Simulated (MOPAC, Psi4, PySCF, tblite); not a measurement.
Approach curve of the dimer CrO3 ··· C2H4 (SMILES [O]=[Cr](=[O])=[O] and C=C). Monomers: optimised at B3LYP-D3(BJ) (def2-TZVP), held rigid. Orientation: lowest of the rigid-body minima from ten starts at GFN2-xTB (searched outside a hard wall at short contacts). Only R, the distance of the centres of mass, is varied, so the lowest point isn't the relaxed dimer. The shortest distances reach bonding range, where SAPT0 and rigid monomers are unreliable.

Levels: GFN2-xTB (tblite); PM6, restricted, heats of formation (MOPAC); RMP2/3-21G = PySCF with restricted MP2 (frozen core)/3-21G, no counterpoise correction; wB97X-D/def2-TZVP, counterpoise-corrected (Psi4).

Interaction energies in kcal/mol; the last columns give the difference from wB97X-D:

| R / Å | GFN2-xTB | PM6 | RMP2/3-21G | wB97X-D/def2-TZVP | GFN2-xTB − wB97X-D/def2-TZVP | PM6 − wB97X-D/def2-TZVP | RMP2/3-21G − wB97X-D/def2-TZVP |
|---|---|---|---|---|---|---|---|
| 1.97 | -28.43 | 29.89 | 23.94 | 5.30 | -33.73 | 24.58 | 18.63 |
| 2.17 | -48.83 | -4.29 | -20.63 | -20.33 | -28.50 | 16.04 | -0.30 |
| 2.40 | -54.90 | -14.46 | -43.10 | -28.13 | -26.78 | 13.67 | -14.98 |
| 2.62 | -53.31 | -13.23 | -48.19 | -26.76 | -26.56 | 13.52 | -21.44 |
| 2.83 | -49.62 | -9.55 | -44.15 | -22.82 | -26.81 | 13.26 | -21.34 |
| 3.13 | -42.79 | -5.08 | -31.96 | -16.62 | -26.18 | 11.54 | -15.34 |
| 3.38 | -36.62 | -2.92 | -22.22 | -12.26 | -24.36 | 9.33 | -9.96 |
| 3.93 | -24.02 | -1.11 | -9.56 | -5.97 | -18.05 | 4.85 | -3.59 |
| 4.62 | -13.14 | -0.47 | -4.15 | -2.49 | -10.64 | 2.03 | -1.66 |
| 5.63 | -6.31 | -0.10 | -1.70 | -0.88 | -5.42 | 0.78 | -0.82 |
| 6.87 | — | -0.04 | -0.49 | -0.33 | — | 0.30 | -0.16 |

GFN2-xTB is furthest from wB97X-D/def2-TZVP at 1.97 (-33.73 kcal/mol, below); its mean absolute difference over the points is 22.70 kcal/mol.

PM6 is furthest from wB97X-D/def2-TZVP at 1.97 (24.58 kcal/mol, above); its mean absolute difference over the points is 9.99 kcal/mol.

RMP2/3-21G is furthest from wB97X-D/def2-TZVP at 2.62 (-21.44 kcal/mol, below); its mean absolute difference over the points is 9.84 kcal/mol.

A dash means that the run gave no value there, or that the column was ended at a point which the program doubted or which failed a test of continuity chosen for this set; such a test can also cut sound points.
